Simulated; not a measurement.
The gradient vanishes at this geometry of CH4BN.

```xyz
7

C     -0.5839    -0.4986     0.0228
N      0.0389     0.8434    -0.0682
B      0.9491    -0.1488     0.0419
H     -1.1335    -0.7220     0.9455
H     -1.0762    -0.8727    -0.8834
H     -0.3060     1.7903    -0.1569
H      2.1116    -0.3917     0.0983
```
Charge 0, spin multiplicity 1.

**Question.** A frequency calculation with PBE-D3(BJ)/def2-TZVP, restricted follows. What does it show?

**Answer.** Minimum. Harmonic wavenumbers (cm⁻¹): 250, 722, 742, 879, 921, 925, 969, 1094, 1129, 1408, 1503, 2691, 2988, 3054, 3552. The finite-difference Hessian keeps the D3 coordination weights fixed. Another start of this set ends 144.5 kJ/mol lower at this level (CB=N; C3v).
